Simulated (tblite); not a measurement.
Species: C5H13FSi3.
Numbering: `[CH3:1][SiH2:2][C:3]1=[CH:4][CH2:5][SiH2:6][C@H:7]1[SiH2:8][F:9]` (hydrogens: H10, H11, H12 on C1; H13, H14 on Si2; H15 on C4; H16, H17 on C5; H18, H19 on Si6; H20 on C7; H21, H22 on Si8)

Structure used (GFN2-xTB), in Å, numbered top down from 1:
```xyz
22
C5H13FSi3 angstrom
C      3.2923   -0.1865    0.5459
Si     1.9033    0.7360   -0.3585
C      0.2511   -0.1273   -0.1147
C      0.0669   -1.1753    0.6863
C     -1.2826   -1.8221    0.7714
Si    -2.2555   -1.0282   -0.6618
C     -0.9576    0.3664   -0.8750
Si    -1.5638    2.0430   -0.2315
F     -2.9642    2.3408   -0.9837
H      4.2477    0.2999    0.3748
H      3.1249   -0.2067    1.6185
H      3.3803   -1.2137    0.2048
H      2.2105    0.7851   -1.7981
H      1.8269    2.1148    0.1535
H      0.8683   -1.5872    1.2834
H     -1.7324   -1.6149    1.7451
H     -1.1877   -2.9064    0.7055
H     -2.3200   -1.8986   -1.8435
H     -3.5990   -0.5989   -0.2727
H     -0.6874    0.5067   -1.9256
H     -1.9107    2.0231    1.1832
H     -0.7219    3.1692   -0.6090
```

Level: GFN2-xTB in tblite, geometry and Hessian alike; calculated harmonic values, unscaled, isolated species. Errors from tens to a few hundred cm⁻¹ against measured bands are possible. Modes of hydrogen on silicon can be 10 to 20 % off. One conformer, not necessarily the lowest.

Harmonic wavenumbers (cm⁻¹): 31.4, 42.3, 53.9, 102.3, 126.0, 141.1, 156.9, 182.6, 199.6, 277.3, 351.7, 406.1, 447.2, 473.1, 483.8, 512.0, 522.3, 576.0, 600.8, 635.1, 682.6, 695.3, 711.6, 731.4, 737.2, 762.2, 774.6, 778.9, 784.7, 797.3, 803.7, 826.9, 828.7, 844.8, 899.0, 1035.2, 1056.7, 1084.2, 1089.7, 1174.5, 1220.8, 1272.4, 1372.9, 1462.7, 1495.1, 1497.7, 1657.7, 2174.3, 2188.1, 2219.9, 2270.9, 2304.9, 2328.3, 2922.4, 2944.9, 2983.3, 3039.7, 3040.0, 3044.5, 3058.8.

A = 1307, B = 675.9, C = 485.3 MHz; mass 176.031 u (most abundant isotopes); point group C1, symmetry number 1.

Problem. What is the zero-point energy?

Solution. Half the sum of the wavenumbers: 33960 cm⁻¹ = 97.10 kcal/mol.

Problem. Entropy at 350 K, 1 bar (ideal gas, RRHO, classical rotation)?

Solution. Translation 42.23, rotation 31.47, vibration 51.80: S = 125.5 cal/(mol K).

Problem. And Cp and H(350 K) − H(0)?

Solution. Cp = 58.79 cal/(mol K), of which vibrations give 50.84 (their classical limit is 60 R = 119.2); H(350 K) − H(0) = 11.94 kcal/mol without the zero-point energy, 9.16 from vibrations.

Problem. How do the functions run with temperature in this model?

Solution. 
| T (K) | S (cal/(mol K)) | Cp (cal/(mol K)) | H − H(0) (kcal/mol) | G − H(0) (kcal/mol) | ln q(vib) |
| --- | --- | --- | --- | --- | --- |
| 150 | 89.1 | 30.2 | 2.95 | -10.42 | 5.27 |
| 250 | 108.0 | 45.2 | 6.71 | -20.30 | 9.12 |
| 298.15 | 116.6 | 52.1 | 9.06 | -25.71 | 10.95 |
| 400 | 133.7 | 64.5 | 15.02 | -38.47 | 14.78 |
| 600 | 163.3 | 81.4 | 29.73 | -68.26 | 22.01 |
| 900 | 199.5 | 96.9 | 56.68 | -122.90 | 31.85 |

q(vib) and H(0) count from the zero-point level.

Problem. Blend soft modes into free rotors: weight 1/[1 + (100 cm⁻¹/ν̃)⁴] for the oscillator and the rest for a rotor with moment μB/(μ + B), μ = h/(8π²ν), B = 10⁻⁴⁴ kg m². What vibrational entropy results?

Solution. 46.49 cal/(mol K) in place of 51.80, which changes −T·S at 350 K by +1.86 kcal/mol.

Problem. Which modes carry the vibrational entropy at 350 K?

Solution. 31.4 cm⁻¹: 6.06; 42.3 cm⁻¹: 5.47; 53.9 cm⁻¹: 4.99; 102.3 cm⁻¹: 3.72; 126.0 cm⁻¹: 3.32; 141.1 cm⁻¹: 3.10 cal/(mol K); the other 54 give 25.15 together.

Problem. What must be added to the electronic energy to get the Gibbs energy at 350 K and 1 bar?

Solution. ZPE + [H(350 K) − H(0)] − T·S = 97.10 + 11.94 − 43.93 = 65.11 kcal/mol.

Hindered rotation and anharmonicity are outside this model. Other conformers, if any are populated, would add a mixing term that is left out. The structure is chiral; the term R ln 2 for an equal mix with its mirror image is left out.

The GFN2-xTB harmonic vibrations run behind this (22 atoms in its input) needed 1.4 s of wall time on one thread of Arm Neoverse V1. The host was shared, so the time is rough.
